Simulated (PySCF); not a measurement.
The PySCF input:
```python
from pyscf import gto, scf, mp

mol = gto.M(
    atom='''
C    -2.818338    0.033977    0.261488
C    -1.447947    0.013488    0.133730
C    -0.737477   -1.196442   -0.117320
C     0.623604   -1.214070   -0.243791
C     1.360160   -0.028823   -0.128112
O     2.710769   -0.093964   -0.260952
C     0.693229    1.174806    0.118009
C    -0.670152    1.200705    0.245963
H    -3.347230    0.950289    0.450782
H    -3.399272   -0.866022    0.175617
H    -1.300335   -2.113312   -0.207435
H     1.159120   -2.131156   -0.433806
H     3.093877    0.786061   -0.160172
H     1.266857    2.089354    0.206787
H    -1.177650    2.134648    0.436029
''',
    basis='cc-pvdz',
    charge=0,
    spin=1,
    verbose=4,
)

mf = scf.UHF(mol)
mf.kernel()

pt = mp.MP2(mf, frozen=8)
pt.kernel()
print('E(MP2) = %.10f' % pt.e_tot)
```

**Question.** Give the nuclear repulsion energy at the level PySCF with MP2/cc-pVDZ.

**Answer.** 334.5119 Eh

**Question.** Estimate the number of basis functions that MP2/cc-pVDZ returns for this input.

**Answer.** 147

**Question.** Predict the SCF-reference dipole moment from MP2/cc-pVDZ.

**Answer.** 1.41 D

**Question.** Predict the total energy from MP2/cc-pVDZ.

**Answer.** -345.053962 Ha

**Question.** What is the computed SCF-reference HOMO energy (MP2/cc-pVDZ)?

**Answer.** -7.76 eV

These values belong to the state on which the SCF converged, which isn't shown to be the lowest. This UHF reference for the radical is heavily spin-contaminated (<S²> = 1.29, well above that of a pure doublet), so the dipole moment and HOMO energy are those of a spin-mixed state, and the MP2 energy built on it is unreliable.
